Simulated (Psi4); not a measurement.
C2H6CdS (SMILES C[CH2][Cd][SH]), singlet, at a GFN2-xTB geometry (such geometries of metal compounds can be far from the true shape) (core potentials on Cd).

Psi4 was given this input:
```
memory 2 GB

molecule mol {
0 1
  Cd    0.103044   -0.218447    0.566520
  C     0.973924   -1.582551   -0.925315
  C     0.762076   -0.857777   -2.248947
  H     0.445780   -2.538764   -0.922338
  H     2.036233   -1.758178   -0.747437
  H     1.303987    0.093682   -2.267510
  H    -0.301041   -0.657136   -2.422055
  H     1.124487   -1.461045   -3.084804
  S    -1.154429    1.827191    0.004609
  H    -1.500691    2.213813    1.222996
}

set basis def2-svpd
set reference rks

energy('cam-b3lyp')
print_variables()
```

What does this run give for the number of basis functions, nuclear repulsion energy, total energy?


* **number of basis functions**: 149
* **nuclear repulsion energy**: 219.3384 Eh
* **total energy**: -645.4881 Eh

Roughly what does it cost on one core?

about 15 core-seconds (a rough figure).
